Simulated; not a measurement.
Reactions of `C[O][InH][Br]`.

Calculated with an electronic-structure code (gas phase, PBE0-D4/def2-TZVP geometries, no zero-point term in ΔE). CBS: MP2 limit from def2 TZ/QZ plus the TZ coupled-cluster correction, frozen cores. This one scheme is used for every species. Functionals use def2-TZVPP. def2 core potentials past Kr. For Br, Hf, In, Li, Mg outer-core shells are correlated without core-valence functions, which leaves a few kJ/mol of doubt a bond. Scalar relativity is left out up to krypton. One conformer a species, not always the lowest.

```json
{"reaction": "`C[O][InH][Br]` + `[Li][OH]` → `[Li][O]C` + `[OH][InH][Br]`", "CCSD(T)/CBS(def2) (eV)": "0.04"}
{"reaction": "`C[O][InH][Br]` + `N[Si]Br` → `[Br][InH][Br]` + `CO[Si]N`", "CCSD(T)/CBS(def2) (eV)": "-1.03"}
{"reaction": "`C[O][InH][Br]` + `NB(O)F` → `[NH2][InH][Br]` + `COB(O)F`", "CCSD(T)/CBS(def2) (eV)": "-0.18"}
{"reaction": "`C[O][InH][Br]` + `C[B](Cl)[InH2]` → `C[O][In]([Cl])[Br]` + `C[BH][InH2]`", "CCSD(T)/CBS(def2) (eV)": "0.04"}
{"reaction": "`C[O][InH][Br]` + `N#C[SiH2]N[SiH3]` → `C[O][InH][C]#N` + `[SiH3]N[SiH2]Br`", "CCSD(T)/CBS(def2) (eV)": "0.41"}
{"reaction": "`C[O][InH][Br]` + `[F][Mg][O][SiH3]` → `[SiH3][O][InH][Br]` + `C[O][Mg][F]`", "CCSD(T)/CBS(def2) (eV)": "?"}
{"reaction": "`C[O][InH][Br]` + `[BH2][AlH][OH]` → `C[O][In]([OH])[Br]` + `[BH2][AlH2]`", "CCSD(T)/CBS(def2) (eV)": "1.32"}
{"reaction": "`C[O][InH][Br]` + `[LiH]` → `[Br][InH2]` + `[Li][O]C`", "CCSD(T)/CBS(def2) (eV)": "-1.17"}
{"reaction": "`C[O][InH][Br]` + `[OH][Hf]([Cl])([Cl])[Cl]` → `[OH][InH][Br]` + `C[O][Hf]([Cl])([Cl])[Cl]`", "CCSD(T)/CBS(def2) (eV)": "?"}
{"reaction": "`C[O][InH][Br]` + `C[Si](O)(O)F` → `CO[Si](C)(O)F` + `[OH][InH][Br]`", "CCSD(T)/CBS(def2) (eV)": "?"}
```

(1) Fill in the missing values. (An estimate is asked.)

Largest T1 diagnostic: 0.017, for `C[O][InH][C]#N`.

## Answers

(1) The program gave: `C[O][InH][Br]` + `[F][Mg][O][SiH3]` → `[SiH3][O][InH][Br]` + `C[O][Mg][F]`: +0.19 eV; `C[O][InH][Br]` + `[OH][Hf]([Cl])([Cl])[Cl]` → `[OH][InH][Br]` + `C[O][Hf]([Cl])([Cl])[Cl]`: -0.13 eV; `C[O][InH][Br]` + `C[Si](O)(O)F` → `CO[Si](C)(O)F` + `[OH][InH][Br]`: +0.03 eV.

Wall-clock times of runs on species here (2 to 13 atoms): PBE0-D4/def2-TZVPP single point (28 runs), 0.2 to 13 s each on 2 to 4 threads, plus one NVIDIA H100 GPU for one of the runs; PBE0-D4/def2-TZVP vibrational analysis (25 runs), 1.3 s to 2.7 min each on 2 to 4 threads, plus one NVIDIA H100 GPU for 3 of the runs. They ran on various AMD EPYC, Arm Neoverse and Intel Xeon processors (where recorded). Some hosts and some GPUs were shared, and the program was a development build.
